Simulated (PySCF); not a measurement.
Screening by computed properties: pick the candidate that meets the target.

Species are written as SMILES; each is one conformer at its optimised geometry, gas phase, non-relativistic unless stated. Electronic properties by PySCF.

The conformers computed, where there is a choice (atom-mapped SMILES and torsion angles):
- `[O:1]=[C:2]1[CH2:3][C@H:4]([O:5][CH2:6][F:7])[SiH2:8]1`: C3–C4–O5–C6 77°, C4–O5–C6–F7 -74°
- `[NH2:1][CH2:2][CH2:3][C:4](=[O:5])[C:6]([F:7])([F:8])[F:9]`: N1–C2–C3–C4 -74°, C2–C3–C4–O5 1°, C3–C4–C6–F7 56°, H–N1–C2–C3 -174°, H–N1–C2–C3 67°
- `[CH3:1][CH2:2][CH2:3][P@@H:4](=[O:5])[CH2:6][OH:7]`: C1–C2–C3–P4 63°, C2–C3–P4–O5 44°, C3–P4–C6–O7 -71°, H–O7–C6–P4 -50°
- `[CH3:1][CH:2]([CH3:3])[P@@:4]([CH3:5])(=[O:6])[OH:7]`: C1–C2–P4–C5 53°, H–O7–P4–C2 -120°

The conformers of `C=CN1CCCN1` aren't listed.

(1) Wanted: static isotropic polarisability above 79 au (wB97X-D/def2-SVPD) and lowest singlet excitation below 4.8 eV (TDDFT wB97X-D/def2-SVPD), at GFN2-xTB geometries. Which candidate meets both?
A. `n1sncc1`
B. `Fc1cnnnc1`
C. `NCCC(=O)C(F)(F)F`
D. `N1N(CCC1)C=C`
E. `O=C1C[C@H](OCF)[SiH2]1`

(2) Wanted: dipole moment below 3.4 D (wB97X-D/def2-SVPD) and lowest triplet excitation (Tamm–Dancoff) above 7 eV (TDA wB97X-D/def2-SVPD), at GFN2-xTB geometries. Which candidate meets both?
A. `O=[P@@](O)(C(C)C)C`
B. `NCCC(=O)C(F)(F)F`
C. `O=C1C[C@H](OCF)[SiH2]1`
D. `CCC[P@@H](=O)CO`

(3) Wanted: electronic spatial extent ⟨r²⟩ about the centre of nuclear charge between 500 bohr² and 1000 bohr² (wB97X-D/def2-SVPD) and smallest rotational constant below 1.8 GHz (GFN2-xTB), at GFN2-xTB geometries. Which candidate meets both?
A. `Fc1cnnnc1`
B. `CCC[P@@H](=O)CO`
C. `O=C1C[C@H](OCF)[SiH2]1`
D. `CC(C)[P@@](C)(=O)O`
E. `c1cnsn1`

(4) Wanted: HOMO–LUMO gap above 9 eV (wB97X-D/def2-SVPD) and HOMO energy above -9 eV (wB97X-D/def2-SVPD), at GFN2-xTB geometries. Which candidate meets both?
A. `O=C1C[C@H](OCF)[SiH2]1`
B. `c1cnsn1`
C. `Fc1cnnnc1`
D. `C=CN1CCCN1`

Results:

(1) E. Computed values:
```
               species  static isotropic polarisability  lowest singlet excitation
               n1sncc1                          50.6 au                    5.10 eV
             Fc1cnnnc1                          52.3 au                    3.87 eV
      NCCC(=O)C(F)(F)F                          62.0 au                    4.42 eV
          N1N(CCC1)C=C                          77.8 au                    5.36 eV
O=C1C[C@H](OCF)[SiH2]1                          80.4 au                    3.19 eV
```

(2) A. Computed values:
| species | dipole moment | lowest triplet excitation (Tamm–Dancoff) |
| --- | --- | --- |
| NCCC(=O)C(F)(F)F | 2.73 D | 3.85 eV |
| O=[P@@](O)(C(C)C)C | 2.98 D | 7.54 eV |
| CCC[P@@H](=O)CO | 3.30 D | 6.68 eV |
| O=C1C[C@H](OCF)[SiH2]1 | 3.57 D | 2.60 eV |

(3) D. Computed values:
```
               species  electronic spatial extent ⟨r²⟩ about the centre of nuclear charge  smallest rotational constant
               c1cnsn1                                                          345 bohr²                     3.676 GHz
             Fc1cnnnc1                                                          575 bohr²                     1.899 GHz
    CC(C)[P@@](C)(=O)O                                                          940 bohr²                     1.603 GHz
       CCC[P@@H](=O)CO                                                         1125 bohr²                     1.145 GHz
O=C1C[C@H](OCF)[SiH2]1                                                         1325 bohr²                     0.820 GHz
```

(4) D. Computed values:
| species | HOMO–LUMO gap | HOMO energy |
| --- | --- | --- |
| O=C1C[C@H](OCF)[SiH2]1 | 8.86 eV | -8.71 eV |
| Fc1cnnnc1 | 9.07 eV | -9.45 eV |
| C=CN1CCCN1 | 9.41 eV | -7.26 eV |
| c1cnsn1 | 9.98 eV | -9.92 eV |

Time and hardware: 7 timed runs behind this (TDDFT wB97X-D/def2-SVPD; inputs of 7 to 18 atoms) needed 10 s to 2.9 min of wall time each (median 68 s), on one thread of Arm Neoverse N1 (where recorded). Some hosts were shared with other jobs.
